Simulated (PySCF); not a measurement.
## Peak assignment

Molfile (atoms numbered from 1):
```
C6H11OPSi
     RDKit          3D

 20 20  0  0  0  0  0  0  0  0999 V2000
    0.9339   -2.2590    0.8946 C   0  0  0  0  0  0  0  0  0  0  0  0
   -0.2134   -1.4497    0.8945 O   0  0  0  0  0  0  0  0  0  0  0  0
   -0.0665   -0.1832    0.4489 C   0  0  0  0  0  0  0  0  0  0  0  0
   -1.1347    0.6415    0.2868 C   0  0  0  0  0  0  0  0  0  0  0  0
   -2.8973    0.0495    0.5153 Si  0  0  0  0  0  4  0  0  0  0  0  0
   -0.7358    1.9696   -0.1026 C   0  0  0  0  0  0  0  0  0  0  0  0
    0.5879    2.1657   -0.2347 C   0  0  0  0  0  0  0  0  0  0  0  0
    1.5263    0.7107    0.2700 P   0  0  0  0  0  0  0  0  0  0  0  0
    2.1025    0.1378   -1.4041 C   0  0  0  0  0  0  0  0  0  0  0  0
    1.2071   -2.5594   -0.1230 H   0  0  0  0  0  0  0  0  0  0  0  0
    1.7817   -1.7338    1.3529 H   0  0  0  0  0  0  0  0  0  0  0  0
    0.6911   -3.1454    1.4795 H   0  0  0  0  0  0  0  0  0  0  0  0
   -3.1547   -1.0705   -0.3946 H   0  0  0  0  0  0  0  0  0  0  0  0
   -3.7899    1.1657    0.1863 H   0  0  0  0  0  0  0  0  0  0  0  0
   -3.1130   -0.3707    1.9006 H   0  0  0  0  0  0  0  0  0  0  0  0
   -1.4788    2.7291   -0.2926 H   0  0  0  0  0  0  0  0  0  0  0  0
    1.0637    3.0946   -0.5015 H   0  0  0  0  0  0  0  0  0  0  0  0
    2.8151    0.8749   -1.7699 H   0  0  0  0  0  0  0  0  0  0  0  0
    1.2623    0.0651   -2.0919 H   0  0  0  0  0  0  0  0  0  0  0  0
    2.6074   -0.8218   -1.3176 H   0  0  0  0  0  0  0  0  0  0  0  0
  1  2  1  0
  2  3  1  0
  3  4  2  0
  4  5  1  0
  4  6  1  0
  6  7  2  0
  7  8  1  0
  8  9  1  0
  8  3  1  0
  1 10  1  0
  1 11  1  0
  1 12  1  0
  5 13  1  0
  5 14  1  0
  5 15  1  0
  6 16  1  0
  7 17  1  0
  9 18  1  0
  9 19  1  0
  9 20  1  0
M  END
```

Non-relativistic Hamiltonian, single conformer, fast rotation and ring inversion assumed for equivalent nuclei, in vacuum. Shielding tensors at PBE0/pcSseg-1 (GIAO); structure optimised with GFN2-xTB; PySCF 2.14.

δ = σ(ref) − σ, references computed at the same level: ¹³C (σref 186.93), ¹H (σref 31.72) vs TMS.

Problem. Assign these signals to the numbered atoms. ¹³C{¹H} NMR (computed): δ 200.5 (C), 148.8 (CH), 129.2 (CH), 117.2 (C), 61.3 (CH3), 12.7 (CH3).

Solution. 
```tsv
δ (ppm)	atoms	environment	reason
200.5	C3	unsaturated ring carbon	–
148.8	C6	unsaturated ring CH	–
129.2	C7	unsaturated ring CH	–
117.2	C4	unsaturated ring carbon	–
61.3	C1	methyl carbon bonded to O	the inductive effect lowers its shielding
12.7	C9	methyl carbon bonded to P	–
```

Problem. Assign these signals to the numbered atoms. ¹H NMR (600 MHz, computed): δ 7.02 (m, 1H), 6.09 (m, 1H), 4.30 (s, 3H), 4.13 (s, 3H), 1.44 (m, 3H).

Solution. 
7.02 → H16, hydrogen on a unsaturated ring CH
6.09 → H17, hydrogen on a unsaturated ring CH
4.30 → H13/H14/H15, hydrogen on a silicon bonded to C
4.13 → H10/H11/H12, hydrogen on a methyl carbon bonded to O: its carbon carries O, hence the downfield position
1.44 → H18/H19/H20, hydrogen on a methyl carbon bonded to P

Splittings by ³¹P in the carbon and heteronuclear signals aren't shown, as no couplings were computed. Shifts are as computed. Against solution values, carbons near 30 ppm lie about +3 ppm off and those near 130 ppm about +5 ppm. Of 1211 compounds with measured shifts, 218 miss one by over three times the rms of a fit or turn the order of signals round; such compounds aren't used in these exercises. No couplings were computed; multiplicities are counted from neighbouring protons, with m where these are inequivalent, close in shift, in a saturated or five-membered ring or joined by F or P, and br s for small geminal =CH2 splittings.

The PBE0/pcSseg-1 NMR shielding run behind this (20 atoms in its input) took 52 s of wall time on one thread of Intel Xeon Platinum 8375C, with a peak memory of 1.1 GiB. The host was shared with other jobs, which can slow a run.
